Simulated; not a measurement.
All-electron atom: Hs3+ in [Rn] 5f14 6d4 7s1.

Method: scalar-relativistic Kohn-Sham, BLYP, spin-unpolarised, spherical densities, point nucleus; computed with a radial shooting solver on a logarithmic mesh with Libxc functionals.

Energy parts (Ry):
| part | energy |
|---|---|
| total | -85249.0168 |
| kinetic | 110952.3781 |
| electron-nucleus | -225358.0703 |
| Hartree | 30433.2267 |
| exchange-correlation | -1276.5512 |

Orbitals (lengths in bohr, moments of r in powers of bohr; r(max) is where P^2 peaks; r(90%) holds 90 % of the orbital's charge):
| orbital | occ. | eigenvalue (Ry) | r(max) | r(90%) |
|---|---|---|---|---|
| 1s | 2 | -12877.47 | 0.005744 | 0.0198 |
| 2s | 2 | -2577.231 | 0.03662 | 0.0693 |
| 2p | 6 | -1973.980 | 0.03347 | 0.0717 |
| 3s | 2 | -684.5927 | 0.1055 | 0.169 |
| 3p | 6 | -523.0496 | 0.1133 | 0.185 |
| 3d | 10 | -419.6895 | 0.09360 | 0.175 |
| 4s | 2 | -192.7212 | 0.2340 | 0.349 |
| 4p | 6 | -140.4997 | 0.2598 | 0.392 |
| 4d | 10 | -101.1315 | 0.2624 | 0.413 |
| 4f | 14 | -63.45353 | 0.2219 | 0.408 |
| 5s | 2 | -49.55185 | 0.4691 | 0.683 |
| 5p | 6 | -32.41499 | 0.5347 | 0.793 |
| 5d | 10 | -18.36326 | 0.5903 | 0.919 |
| 5f | 14 | -5.47999 | 0.6696 | 1.22 |
| 6s | 2 | -10.09074 | 0.9490 | 1.44 |
| 6p | 6 | -5.75427 | 1.157 | 1.83 |
| 6d | 4 | -2.49060 | 1.533 | 2.68 |
| 7s | 1 | -2.46752 | 2.163 | 3.37 |

The highest occupied level is 7s at -33.572 eV. For comparison, the ionisation energy in NIST's Atomic Spectra Database is 37.7 eV (semi-empirical). In exact Kohn-Sham theory the highest level is minus the ionisation energy, but local and semilocal functionals leave it too shallow, through self-interaction and a potential that decays too fast; potentials with the right tail come closer. The density falls to 0.001 e/bohr^3 at r = 3.78 bohr.

Beside tabulated values, note that spin-unpolarised runs miss the spin-polarisation part of the exchange energy of open shells, and scalar-relativistic runs lack spin-orbit coupling.

The calculation behind this needed 0.28 s of wall time on one thread (processor not recorded).
